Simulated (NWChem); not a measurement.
```json
[
 {"": "A", "SMILES": "[OH][InH][OH]", "formula": "InH3O2", "geometry optimised at": "PBE0/def2-SVP"},
 {"": "B", "SMILES": "B(O)O", "formula": "H3BO2", "geometry optimised at": "PBE0/def2-SVP"},
 {"": "C", "SMILES": "[NH2][AlH][OH]", "formula": "AlNH4O", "geometry optimised at": "PBE0/def2-SVP"},
 {"": "D", "SMILES": "[InH]([NH2])[OH]", "formula": "InNH4O", "geometry optimised at": "PBE0/def2-SVP"}
]
```

**Question.** Rank by lowest singlet excitation energy, lowest first, as NWChem gives it at B3LYP/def2-SVPD, TDA; def2 core potentials past Kr. Flexible species stand in one conformer each, which need not be the lowest.

**Answer.** D (4.88 eV), A (5.33 eV), C (5.86 eV), B (8.06 eV)
